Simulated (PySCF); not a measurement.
Ga(H)(Cl)2(OH2) (Cl₂GaH₃O), SMILES O.[Cl][GaH][Cl] (of its parts, which are bonded in the computed structure), neutral, multiplicity 1.

Geometry optimised at B3LYP-D3(BJ)/def2-SVP. The structure was generated by enumeration; whether it is a known compound was not checked.

These are M06-2X/def2-TZVP run with PySCF values and carry that method's errors.

Gas-phase values at a fixed geometry.

| Item | Value |
|---|---|
| total energy | -2922.42037 hartree |
| point group | Cs |
| highest occupied level | -10.00 eV |
| lowest empty level | 0.22 eV |
| orbital gap | 10.22 eV |
| dipole moment | 3.42 D |
| quadrupole, principal values (traceless, Buckingham form, about the centre of nuclear charge) | -8.49, -4.86, 13.35 D·Å |
| mean static polarisability | 56.0 bohr³ (8.30 Å³) |
| polarisability, principal values | 48.9, 53.9, 65.2 bohr³ |
